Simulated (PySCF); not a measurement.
A PySCF script (with the pyscf-properties extension) for the NMR shieldings of SMILES C1C2([O][GeH3])CC1C2, C5H10GeO, on a PBE0-D3(BJ)/def2-SVP geometry:

```python
import basis_set_exchange as bse
import numpy as np
from pyscf import gto, dft
from pyscf.prop import nmr

atoms = """
Ge    2.472701    1.359839   -0.803564
O     0.905358    2.004841   -0.223719
C    -0.164374    1.173081   -0.034785
C    -1.534373    1.636026    0.491578
C    -1.658740    0.116010    0.248194
C    -0.924887    0.329861   -1.092426
C    -0.278753   -0.045644    0.919422
H     2.282451    0.739756   -2.201009
H     2.981989    0.299542    0.189978
H     3.385026    2.589771   -0.845186
H    -2.114624    2.295223   -0.172442
H    -1.564758    1.975505    1.538500
H    -2.543896   -0.508539    0.416442
H    -0.398606   -0.544430   -1.508995
H    -1.463833    0.891539   -1.871127
H     0.294691   -0.947625    0.651546
H    -0.221038    0.169503    1.997868
"""
names = dict.fromkeys(["Ge", "O", "C", "H"], "pcSseg-1")
basis = {el: gto.basis.parse(bse.get_basis(n, elements=[el], fmt="nwchem")) for el, n in names.items()}
mol = gto.M(atom=atoms, basis=basis, charge=0, verbose=0)
mf = dft.RKS(mol, xc="PBE0")
mf.grids.level = 2
mf.grids.alignment = dft.numint.BLKSIZE   # the property module wants whole blocks of grid points
mf.conv_tol = 1e-9
mf.kernel()

calc = nmr.RKS(mf)   # GIAO
C = mf.mo_coeff
Co = C[:, mf.mo_occ > 0]
resp = mf.gen_response(singlet=True, hermi=2)
def vind(x):   # induced exchange potential for any number of trial vectors
    d = np.einsum("pi,xij,qj->xpq", C, 2 * x.reshape(-1, C.shape[1], Co.shape[1]), Co, optimize=True)
    return np.einsum("xpq,pi,qj->xij", resp(d - d.transpose(0, 2, 1)), C, Co, optimize=True).ravel()
mo1, _ = nmr.rhf.solve_mo1(calc, with_cphf=vind)
sigma = calc.kernel(mo1)
for i, s in enumerate(sigma):   # ppm
    print("%2d %-2s %9.2f" % (i, mol.atom_pure_symbol(i), np.trace(s) / 3))
```

Q: Give the expected output.

A: 
```
 0 Ge   1429.68
 1 O     271.55
 2 C     116.80
 3 C     129.08
 4 C     166.85
 5 C     131.19
 6 C     131.27
 7 H      26.24
 8 H      26.26
 9 H      26.49
10 H      29.47
11 H      29.48
12 H      29.16
13 H      29.48
14 H      29.70
15 H      29.48
16 H      29.70
```

These numbers come from an equivalent density-fitted implementation of the same equations, which agrees with the script to about 0.01 ppm for H and up to a few tenths of a ppm for heavy atoms, so last digits may differ.

Relativistic effects, spin–orbit coupling among them, are left out; they matter for Ge and for the light atoms bonded to it.

Size and cost of the density-fitted run: 193 basis functions, 28 s wall time on 1 thread of an Arm Neoverse V1, shared host; peak memory 1 GiB.
